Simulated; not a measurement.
Am, configuration [Rn] 5f7 7s2.

Calculated with a radial shooting solver on a logarithmic mesh with Libxc functionals: scalar-relativistic Kohn-Sham, PBE, spin-polarised, spherical densities, finite nucleus; open shells are filled with parallel spins first (spin-orbit coupling, left out, can overturn this in heavy ions); Fermi nuclear charge, rms radius 5.9048 fm.

Energy parts (eV):
| part | energy |
|---|---|
| total | -826309.83 |
| kinetic | 983868.39 |
| electron-nucleus | -2102954.58 |
| Hartree | 306394.87 |
| exchange-correlation | -13618.51 |

Orbitals (lengths in bohr, moments of r in powers of bohr; r(max) is where P^2 peaks; r(90%) holds 90 % of the orbital's charge):
| orbital | occ. | eigenvalue (eV) | <r> | <r^2> | r(max) | r(90%) |
|---|---|---|---|---|---|---|
| 1s up | 1 | -125398.9 | 0.01301 | 0.0002390 | 0.007663 | 0.0242 |
| 1s down | 1 | -125398.9 | 0.01301 | 0.0002390 | 0.007663 | 0.0242 |
| 2s up | 1 | -23739.33 | 0.05460 | 0.003554 | 0.04596 | 0.0854 |
| 2s down | 1 | -23739.31 | 0.05460 | 0.003554 | 0.04596 | 0.0854 |
| 2p up | 3 | -19508.62 | 0.05131 | 0.003231 | 0.03962 | 0.0840 |
| 2p down | 3 | -19508.60 | 0.05131 | 0.003231 | 0.03962 | 0.0840 |
| 3s up | 1 | -6055.089 | 0.1409 | 0.02276 | 0.1303 | 0.207 |
| 3s down | 1 | -6054.375 | 0.1409 | 0.02276 | 0.1303 | 0.207 |
| 3p up | 3 | -4889.113 | 0.1459 | 0.02471 | 0.1339 | 0.218 |
| 3p down | 3 | -4888.363 | 0.1459 | 0.02471 | 0.1338 | 0.218 |
| 3d up | 5 | -3923.484 | 0.1329 | 0.02063 | 0.1096 | 0.206 |
| 3d down | 5 | -3922.900 | 0.1329 | 0.02063 | 0.1096 | 0.206 |
| 4s up | 1 | -1570.315 | 0.3041 | 0.1043 | 0.2897 | 0.435 |
| 4s down | 1 | -1569.857 | 0.3041 | 0.1043 | 0.2897 | 0.435 |
| 4p up | 3 | -1189.674 | 0.3288 | 0.1227 | 0.3110 | 0.474 |
| 4p down | 3 | -1189.297 | 0.3288 | 0.1227 | 0.3111 | 0.474 |
| 4d up | 5 | -822.7182 | 0.3406 | 0.1333 | 0.3138 | 0.503 |
| 4d down | 5 | -822.3005 | 0.3405 | 0.1333 | 0.3138 | 0.503 |
| 4f up | 7 | -440.2155 | 0.3339 | 0.1301 | 0.2708 | 0.515 |
| 4f down | 7 | -439.5371 | 0.3338 | 0.1299 | 0.2709 | 0.515 |
| 5s up | 1 | -352.6579 | 0.6272 | 0.4395 | 0.5973 | 0.884 |
| 5s down | 1 | -350.3722 | 0.6255 | 0.4372 | 0.5963 | 0.882 |
| 5p up | 3 | -233.4319 | 0.7078 | 0.5620 | 0.6653 | 1.01 |
| 5p down | 3 | -230.4096 | 0.7053 | 0.5582 | 0.6637 | 1.00 |
| 5d up | 5 | -112.1772 | 0.8260 | 0.7745 | 0.7482 | 1.20 |
| 5d down | 5 | -108.4490 | 0.8228 | 0.7693 | 0.7452 | 1.20 |
| 5f up | 7 | -3.7122 | 1.336 | 2.266 | 0.9586 | 2.19 |
| 5f down | 0 | -0.0747 | 1.537 | 3.559 | 0.9575 | 2.64 |
| 6s up | 1 | -51.9053 | 1.383 | 2.137 | 1.264 | 1.97 |
| 6s down | 1 | -48.1302 | 1.398 | 2.187 | 1.269 | 1.99 |
| 6p up | 3 | -23.8137 | 1.732 | 3.388 | 1.523 | 2.51 |
| 6p down | 3 | -20.9992 | 1.776 | 3.571 | 1.542 | 2.59 |
| 7s up | 1 | -4.0391 | 4.019 | 18.36 | 3.386 | 5.94 |
| 7s down | 1 | -3.5791 | 4.230 | 20.37 | 3.558 | 6.27 |

The highest occupied level is 7s down at -3.579 eV. For comparison, the ionisation energy in NIST's Atomic Spectra Database is 5.974 eV (measured). In exact Kohn-Sham theory the highest level is minus the ionisation energy, but local and semilocal functionals leave it too shallow, through self-interaction and a potential that decays too fast; potentials with the right tail come closer. Spin moment in Bohr magnetons: 7. The electron density at the nucleus is 8.753e+06 e/bohr^3 (large components only).

Run time: the calculation behind this needed 0.47 s on one thread (processor not recorded).
